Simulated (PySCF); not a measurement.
Someone meant to run CAMB3LYP/6-31G, TDA (PySCF) on Cl2Se, charge -1, doublet, at a GFN2-xTB geometry (a state made from the parent by changing its charge; the spin is typed, not shown lowest).

Here is a job for PySCF.
```python
from pyscf import gto, scf, dft, tdscf

mol = gto.Mole()
mol.atom = '''
    Se    0.144642    0.080171    0.831981
    Cl    0.987355    1.256571   -0.745873
    Cl   -1.276639   -1.416913   -0.918090
'''
mol.basis = '6-31g'
mol.charge = -1
mol.spin = 1
mol.verbose = 3
mol.build()

mf = dft.UKS(mol)
mf.xc = 'camb3lyp'
mf.kernel()
td = mf.TDA()
td.nstate = 5
td.kernel()
td.analyze()
```

What the program printed (banner, timings and long lists left out):

```
converged SCF energy = -3321.73028972131  <S^2> = 0.75228056  2S+1 = 2.0022793
<class 'pyscf.tdscf.uks.TDA'> does not have attributes  nstate
Excitation energies (eV)
[1.5110475  1.97408338 2.06273014]

** Excitation energies and oscillator strengths **
Excited State   1:      1.51105 eV    820.52 nm  f=0.0000
Excited State   2:      1.97408 eV    628.06 nm  f=0.0000
Excited State   3:      2.06273 eV    601.07 nm  f=0.0000
```

Q: What went wrong, and how is it mended?

A: td.nstate is no attribute, so the default of three states ran. The run ends without an error and gives excitation energies of 1.51, 1.97, 2.06 eV, where the correct input gives 1.51, 1.97, 2.06, 2.61, 2.79 eV. Mend: td.nstates.
```diff
 td = mf.TDA()
-td.nstate = 5
+td.nstates = 5
 td.kernel()
```
